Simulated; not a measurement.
# Relative stability

Two isomers of C$_{2}$H$_{5}$LiN (charge +1), singlet, relaxed at PBE0-D4/def2-TZVP (vibrations not checked).

A:

Li1  (-1.639, 1.745, -0.623)
C2  (0.172, 0.701, -0.750)
C3  (-0.053, -0.499, -0.130)
N4  (0.241, -0.822, 1.125)
H5  (0.145, 0.698, -1.837)
H6  (0.836, 1.429, -0.287)
H7  (-0.538, -1.297, -0.689)
H8  (0.791, -0.214, 1.710)
H9  (0.045, -1.741, 1.479)
(Å)

B:

```json
{"atom": "Li1", "x (Å)": "-1.0884", "y (Å)": "-0.1735", "z (Å)": "-2.1235"}
{"atom": "N2", "x (Å)": "-0.1360", "y (Å)": "0.1200", "z (Å)": "-0.4710"}
{"atom": "C3", "x (Å)": "0.6192", "y (Å)": "1.1160", "z (Å)": "-0.2686"}
{"atom": "C4", "x (Å)": "-0.2888", "y (Å)": "-0.8514", "z (Å)": "0.6055"}
{"atom": "H5", "x (Å)": "1.1491", "y (Å)": "1.2629", "z (Å)": "0.6745"}
{"atom": "H6", "x (Å)": "0.7616", "y (Å)": "1.8653", "z (Å)": "-1.0452"}
{"atom": "H7", "x (Å)": "0.0303", "y (Å)": "-1.8356", "z (Å)": "0.2545"}
{"atom": "H8", "x (Å)": "-1.3426", "y (Å)": "-0.9205", "z (Å)": "0.8852"}
{"atom": "H9", "x (Å)": "0.2955", "y (Å)": "-0.5834", "z (Å)": "1.4885"}
```

Basis: def2-TZVPP; cores frozen in the correlated methods. The outer core shell of Li, Na, Mg and K is correlated. B3LYP uses VWN-RPA correlation.

Problem. Which structure is lower at CCSD(T), and by how much? (An estimate is asked for; the value comes from the calculation.)

Solution. The calculation gives: B, by 3.73 kcal/mol (electronic energy, against the other). By their contacts, A is C₂H₅LiN ([Li][CH2][CH][NH2]), total charge +1 and B is C₂H₅LiN ([Li][N]([CH2])[CH3]), total charge +1.

Problem. Do the other methods give the same order? (Judge from chemistry; the calculation decides.)

Solution. Computed: Not all: PBE-D4, r2SCAN-D4, PBE0-D4 give the other order.

```
   method  E(B) − E(A) (kcal/mol)
   PBE-D4                    2.24
r2SCAN-D4                    2.28
  PBE0-D4                    1.67
 B3LYP-D4                   -0.33
  wB97M-V                   -0.13
       HF                   -4.05
      MP2                   -2.25
     CCSD                   -4.02
  CCSD(T)                   -3.73
```

The T1 diagnostic stays at or below 0.014.

Labels in which every atom is bracketed show which atoms are joined, not bond orders.

Wall-clock times with 9 atoms in the input: PBE-D4/def2-TZVPP (2 runs), 1.3 to 1.9 s each; PBE0-D4/def2-TZVPP (2 runs), 1.7 to 2.4 s each; B3LYP-D4/def2-TZVPP (2 runs), 1.8 to 2.5 s each; r2SCAN-D4/def2-TZVPP (2 runs), 2.2 to 3.7 s each; wB97M-V/def2-TZVPP (2 runs), 4.5 to 8 s each; CCSD(T)/def2-TZVPP (2 runs), 26 to 33 s each. They ran on 2 threads of AMD EPYC 9R14 or Arm Neoverse V1. Launch command: `dft run in.yaml --threads 2 --pin off --events-out ev --progress --plain --max-ram 4352MiB`. The times give a sense of scale, and aren't a controlled comparison. The hosts were shared with other jobs. The program was a development build.
